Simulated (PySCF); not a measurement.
# Atomic charges by several schemes

In(OEt2)H3, C4H13InO.
Z-matrix (Å and degrees, PBE0-D3(BJ)/def2-SVP geometry), rows numbered from 1:
```
In
O   1  2.3641
C   2  1.4235  1  121.84
C   3  1.5115  2  112.43  1   -65.87
C   2  1.4197  1  119.97  3  -172.18
C   5  1.5123  2  113.59  1    99.07
H   3  1.1035  2  108.43  1   170.39
H   3  1.1018  2  106.57  1    55.08
H   4  1.0991  3  111.88  2   -62.28
H   4  1.1002  3  110.47  2    58.38
H   4  1.1007  3  109.87  2   177.32
H   5  1.1052  2  108.64  1  -136.49
H   5  1.1004  2  105.10  1   -22.10
H   6  1.1004  5  111.98  2    65.56
H   6  1.1006  5  109.76  2  -175.03
H   6  1.1001  5  110.59  2   -55.63
H   1  1.7414  2   94.25  3  -139.83
H   1  1.7429  2   97.38  3   100.74
H   1  1.7418  2   94.25  3   -19.27
```

Density: PBE0/pcSseg-1 (def2-TZVP on In) (PySCF); schemes: Mulliken and ESP-fitted. Geometry: PBE0-D3(BJ)/def2-SVP, one conformer, isolated molecule. Atoms past krypton carry effective core potentials; spin–orbit coupling is left out.

Q: For which atoms does the sign change between the 2 schemes (beyond +0.03 e in one, beyond −0.03 e in another)?

A: For none.

Q: At which atom do the 2 schemes differ most?

A: At In1: from +0.333 (Mulliken) to +0.612 e (ESP-fitted), 0.279 e apart.

Q: Do the Mulliken and ESP-fitted schemes agree on where the charge is lowest?

A: All schemes agree: Mulliken O2 (-0.621); ESP-fitted O2 (-0.440).

Q: Give the atomic charges in each scheme.

A: In e:

| atom | environment | Mulliken | ESP-fitted |
| --- | --- | --- | --- |
| In1 | indium bonded to O and 3 H | +0.333 | +0.612 |
| O2 | oxygen bonded to 2 C and In | -0.621 | -0.440 |
| C3 | carbon bonded to C, O and 2 H | +0.015 | +0.166 |
| C4 | carbon bonded to C and 3 H | -0.311 | -0.164 |
| C5 | carbon bonded to C, O and 2 H | +0.013 | +0.273 |
| C6 | carbon bonded to C and 3 H | -0.316 | -0.378 |
| H7 | hydrogen on C3 | +0.117 | +0.043 |
| H8 | hydrogen on C3 | +0.145 | +0.058 |
| H9 | hydrogen on C4 | +0.124 | +0.059 |
| H10 | hydrogen on C4 | +0.159 | +0.062 |
| H11 | hydrogen on C4 | +0.122 | +0.052 |
| H12 | hydrogen on C5 | +0.120 | +0.021 |
| H13 | hydrogen on C5 | +0.149 | +0.048 |
| H14 | hydrogen on C6 | +0.123 | +0.113 |
| H15 | hydrogen on C6 | +0.126 | +0.097 |
| H16 | hydrogen on C6 | +0.145 | +0.127 |
| H17 | hydrogen on In1 | -0.148 | -0.255 |
| H18 | hydrogen on In1 | -0.150 | -0.251 |
| H19 | hydrogen on In1 | -0.146 | -0.244 |

Mean size of the charges over all atoms: ESP-fitted 0.182 e, Mulliken 0.178 e. Each set sums to the total charge, 0, to within 0.001 e. The ESP scheme fits charges at the nuclei, held to the total charge, to the electrostatic potential on points at 1.4 to 2.0 times the van der Waals radii. The Mulliken scheme counts on each atom the diagonal of the density matrix times the overlap matrix over that atom's basis functions.

Q: Sum the charges by element, for elements with more than one atom.

A: 
| element | atoms | Mulliken | ESP-fitted |
| --- | --- | --- | --- |
| C | 4 | -0.599 | -0.103 |
| H | 13 | +0.887 | -0.069 |

Q: How many electrons does the ESP-fitted scheme count on O2?

A: Z − q = 8 − (-0.440) = 8.440.

These values come from a run that also computed NMR shieldings. The run took 33 s of wall time (grids of density and orbitals included) on one thread of an Arm Neoverse V2, no GPU, shared host with 32 logical CPUs at a one-minute load of 37, and the process peaked at 1.1 GiB of memory.
